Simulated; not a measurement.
Enthalpy of formation at 298 K: 12 cases among radicals of silicon compounds with O, N or halogens, in kcal/mol, species as SMILES. Terms: spin-orbit terms left out; no dispersion term unless named; frozen cores in correlated levels; open shells spin-unrestricted; non-relativistic. Basis-set limits of correlation are two-point, X^-3; Hartree-Fock from the larger set. First-principles rows: single points at B3LYP-D3(BJ) geometries, with unscaled harmonic terms from B3LYP/6-31G* at its own minima, enthalpies of formation by atomisation with measured atoms.

Coupled cluster is a level with limits of its own, used here on species with T1 under 0.025 (0.045 for open shells) and stable references: (a) CCSD(T)/CBS(aug-cc-pV(T+d)Z,aug-cc-pV(Q+d)Z); (b) CCSD(T)/CBS(cc-pV(T+d)Z,cc-pV(Q+d)Z).

```json
[
 {"species": "[CH2][SiH2]F", "atoms": "7", "coupled cluster": "-54.5 (b)", "difference of HF/3-21G": "181.8", "difference of B3LYP/3-21G": "37.3", "difference of B3LYP/cc-pVDZ": "26.5", "difference of B3LYP-D3(BJ)/def2-TZVPD (unnamed code + dftd3)": "1.8", "difference of wB97X-V/def2-TZVPD": "0.6"},
 {"species": "F[SiH2][SiH2]", "atoms": "7", "coupled cluster": "-42.0 (a)", "difference of HF/3-21G": "184.3", "difference of B3LYP/3-21G": "48.2", "difference of B3LYP/cc-pVDZ": "27.1", "difference of B3LYP-D3(BJ)/def2-TZVPD (unnamed code + dftd3)": "3.0", "difference of wB97X-V/def2-TZVPD": "-1.0"},
 {"species": "[SiH2][SiH2]Cl", "atoms": "7", "coupled cluster": "8.6 (a)", "difference of HF/3-21G": "174.0", "difference of B3LYP/3-21G": "52.7", "difference of B3LYP/cc-pVDZ": "23.9", "difference of B3LYP-D3(BJ)/def2-TZVPD (unnamed code + dftd3)": "2.6", "difference of wB97X-V/def2-TZVPD": "-2.7"},
 {"species": "N[Si](O)O", "atoms": "8", "coupled cluster": "-135.6 (b)", "difference of HF/3-21G": "323.4", "difference of B3LYP/3-21G": "81.2", "difference of B3LYP/cc-pVDZ": "46.5", "difference of B3LYP-D3(BJ)/def2-TZVPD (unnamed code + dftd3)": "4.1", "difference of wB97X-V/def2-TZVPD": "2.9"},
 {"species": "CN[SiH2]", "atoms": "9", "coupled cluster": "30.5 (a)", "difference of HF/3-21G": "244.1", "difference of B3LYP/3-21G": "26.0", "difference of B3LYP/cc-pVDZ": "17.5", "difference of B3LYP-D3(BJ)/def2-TZVPD (unnamed code + dftd3)": "-6.3", "difference of wB97X-V/def2-TZVPD": "-4.4"},
 {"species": "[O][Si](N)(O)O", "atoms": "9", "coupled cluster": "-195.6 (b)", "difference of HF/3-21G": "375.2", "difference of B3LYP/3-21G": "94.9", "difference of B3LYP/cc-pVDZ": "54.5", "difference of B3LYP-D3(BJ)/def2-TZVPD (unnamed code + dftd3)": "3.3", "difference of wB97X-V/def2-TZVPD": "2.6"},
 {"species": "O[Si](O)[SiH3]", "atoms": "9", "coupled cluster": "-102.8 (a)", "difference of HF/3-21G": "305.1", "difference of B3LYP/3-21G": "82.0", "difference of B3LYP/cc-pVDZ": "43.5", "difference of B3LYP-D3(BJ)/def2-TZVPD (unnamed code + dftd3)": "5.7", "difference of wB97X-V/def2-TZVPD": "1.2"},
 {"species": "N[SiH2][SiH2]", "atoms": "9", "coupled cluster": "32.6 (a)", "difference of HF/3-21G": "243.2", "difference of B3LYP/3-21G": "48.2", "difference of B3LYP/cc-pVDZ": "26.3", "difference of B3LYP-D3(BJ)/def2-TZVPD (unnamed code + dftd3)": "-2.6", "difference of wB97X-V/def2-TZVPD": "-4.4"},
 {"species": "C[SiH][SiH2]Cl", "atoms": "10", "coupled cluster": "-3.7 (a)", "difference of HF/3-21G": "248.4", "difference of B3LYP/3-21G": "53.9", "difference of B3LYP/cc-pVDZ": "31.4", "difference of B3LYP-D3(BJ)/def2-TZVPD (unnamed code + dftd3)": "1.5", "difference of wB97X-V/def2-TZVPD": "-3.1"},
 {"species": "[Si]([SiH2])(O)(O)O", "atoms": "10", "coupled cluster": "-191.8 (b)", "difference of HF/3-21G": "373.3", "difference of B3LYP/3-21G": "107.4", "difference of B3LYP/cc-pVDZ": "60.5", "difference of B3LYP-D3(BJ)/def2-TZVPD (unnamed code + dftd3)": "12.5", "difference of wB97X-V/def2-TZVPD": "5.7"},
 {"species": "F[Si](F)([SiH2])[SiH3]", "atoms": "10", "coupled cluster": "-131.5 (b)", "difference of HF/3-21G": "292.4", "difference of B3LYP/3-21G": "76.8", "difference of B3LYP/cc-pVDZ": "46.6", "difference of B3LYP-D3(BJ)/def2-TZVPD (unnamed code + dftd3)": "6.8", "difference of wB97X-V/def2-TZVPD": "-1.4"},
 {"species": "C[SiH]O[SiH3]", "atoms": "11", "coupled cluster": "-61.5 (b)", "difference of HF/3-21G": "293.3", "difference of B3LYP/3-21G": "57.6", "difference of B3LYP/cc-pVDZ": "43.3", "difference of B3LYP-D3(BJ)/def2-TZVPD (unnamed code + dftd3)": "2.1", "difference of wB97X-V/def2-TZVPD": "-0.8"}
]
```

| level | cases | mean signed difference | mean absolute difference | median absolute difference | largest absolute difference |
|---|---|---|---|---|---|
| HF/3-21G | 12 | 269.88 | 269.88 | 270.40 | 375.2 |
| B3LYP/3-21G | 12 | 63.85 | 63.85 | 55.75 | 107.4 |
| B3LYP/cc-pVDZ | 12 | 37.30 | 37.30 | 37.35 | 60.5 |
| B3LYP-D3(BJ)/def2-TZVPD (unnamed code + dftd3) | 12 | 2.88 | 4.36 | 3.15 | 12.5 |
| wB97X-V/def2-TZVPD | 12 | -0.40 | 2.57 | 2.65 | 5.7 |

HF/3-21G lies above in 12 of 12 cases and within 2 kcal/mol in 0; mean signed difference 269.88 kcal/mol, mean absolute 269.88 kcal/mol (253.89 over the 8 cases of up to 9 atoms, 301.85 over the larger). These figures hold for the species listed.

How the rows were picked: cases drawn at random among the computed members of the class with clean coupled-cluster diagnostics. The batch they came from held 60 cases of this property in the class: 0 with a tabulated value, 57 with clean coupled cluster alone, 3 with neither, which enter no statistics. The levels are drawn from those run on every case listed, the commonest habits more often. No case is left out for the size of its miss. Left out are saddle points of the reference geometry, anions that the best level run finds unbound, excited spin states, species near biochemistry, 298 K rows of species without real B3LYP wavenumbers, cases with under five habitual levels, runs that failed or that the program found above a lower state of the same kind, table entries that another table contradicts, and a share of species set aside by lot.
